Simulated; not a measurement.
Polarisability of the protactinium ion Pa2+, [Rn] 5f2 6d1, at imaginary frequency. Calculated with a radial shooting solver on a logarithmic mesh with Libxc functionals: scalar-relativistic Kohn-Sham, exchange-only LDA, spin-unpolarised, spherical densities, finite nucleus; Fermi nuclear charge, rms radius 5.6995 fm. Response by self-consistent Sternheimer equations with the Hartree and adiabatic exchange-only LDA kernel, the relativistic mass of each level held fixed and spin-orbit coupling left out.

w (hartree),alpha1(iw) (bohr^3)
0.00266,27.05
0.0143,26.43
0.0360,24.59
0.0697,22.28
0.118,19.57
0.186,16.72
0.280,14.07
0.413,11.58
0.605,9.126
0.892,6.683
1.35,4.403
2.12,2.548
3.59,1.256
6.94,0.4730
17.5,0.1082

Static values: alpha1 = 27.07 bohr^3 (4.012 angstrom^3; uncoupled 47.56). C6 = 189.1, triple-dipole C9 = 2866 atomic units. One-pole (London) frequency 4 C6 / (3 alpha1^2) = 0.344 hartree, against 0.481 for minus the highest occupied eigenvalue.

The calculation behind this took 0.98 s of wall time on one thread (processor not recorded).
